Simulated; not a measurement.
Input and output for SiF2Me2 (C2H6F2Si).

```yaml
crystal:
  periodic: [false, false, false]
  atoms:
    - {symbol: Si, position_ang: [0.532688, 0.002976, 0.371149]}
    - {symbol: F, position_ang: [0.599789, 0.001799, 1.992393]}
    - {symbol: F, position_ang: [2.076697, 0.013156, -0.127716]}
    - {symbol: C, position_ang: [-0.283467, 1.564464, -0.190026]}
    - {symbol: H, position_ang: [-1.329958, 1.605813, 0.149044]}
    - {symbol: H, position_ang: [-0.276674, 1.638450, -1.288353]}
    - {symbol: H, position_ang: [0.242319, 2.442372, 0.215204]}
    - {symbol: C, position_ang: [-0.264706, -1.567524, -0.191850]}
    - {symbol: H, position_ang: [-0.310778, -1.613945, -1.290735]}
    - {symbol: H, position_ang: [-1.291333, -1.648295, 0.197195]}
    - {symbol: H, position_ang: [0.305412, -2.439266, 0.163707]}
basis:
  gaussian: {orbitals: "6-31++G**"}
hamiltonian: {xc: {name: PBE}}
output: {forces: true}
```

```sh
$ dft run in.yaml --threads 4 --pin off --events-out ev --progress --plain --max-ram 3916MiB
```

Output, abridged:

```
Functional definition: PBE
1301 factors; their error is unknown
mean field evaluation 1: about -15457.1379 eV, gradient 9.2e1 eV
mean field evaluation 2: about -15437.1925 eV, gradient 1.2e2 eV
mean field evaluation 4: about -15475.1607 eV, gradient 1.0e1 eV
mean field evaluation 8: about -15475.3584 eV, gradient 4.8e-2 eV
mean field evaluation 16: about -15475.2934 eV, gradient 2.8e-5 eV
mean field -15475.29339874 eV, -568.7065428731 hartree, gradient 2.8e-5 eV, S^2 0.000000; 0 other end points of the search recorded, 0 dependent functions left out
reference -15475.29347874 eV, -568.7065458132 hartree; 25, 25 occupied and 110, 110 virtual orbitals, 1301 factors
Total energy: -15475.29347874 eV, -568.7065458132 hartree
Atom 0 at     0.532688     0.002976     0.371149 Å, force    -0.288530    -0.001562    -0.200908 eV/Å
Atom 1 at     0.599789     0.001799     1.992393 Å, force     0.004183    -0.001313     0.572650 eV/Å
Atom 2 at     2.076697     0.013156    -0.127716 Å, force     0.538619     0.004328    -0.194675 eV/Å
Atom 3 at    -0.283467     1.564464    -0.190026 Å, force    -0.089361     0.242999    -0.060423 eV/Å
Atom 4 at    -1.329958     1.605813     0.149044 Å, force    -0.052791     0.011323     0.018102 eV/Å
Atom 5 at    -0.276674     1.638450    -1.288353 Å, force    -0.001943     0.011948    -0.055077 eV/Å
Atom 6 at     0.242319     2.442372     0.215204 Å, force     0.014437     0.055302     0.009882 eV/Å
Atom 7 at    -0.264706    -1.567524    -0.191850 Å, force    -0.085769    -0.244062    -0.061604 eV/Å
Atom 8 at    -0.310778    -1.613945    -1.290735 Å, force    -0.001241    -0.011680    -0.055703 eV/Å
Atom 9 at    -1.291333    -1.648295     0.197195 Å, force    -0.052197    -0.012163     0.017296 eV/Å
Atom 10 at     0.305412    -2.439266     0.163707 Å, force     0.014592    -0.055121     0.010460 eV/Å
Dipole moment:    -0.444437    -0.002488    -0.309612 e Å
```

Hardware: 4 threads of Intel Xeon on a shared host. Wall time 4.3 s.

The 6-31G sets use Cartesian d functions.
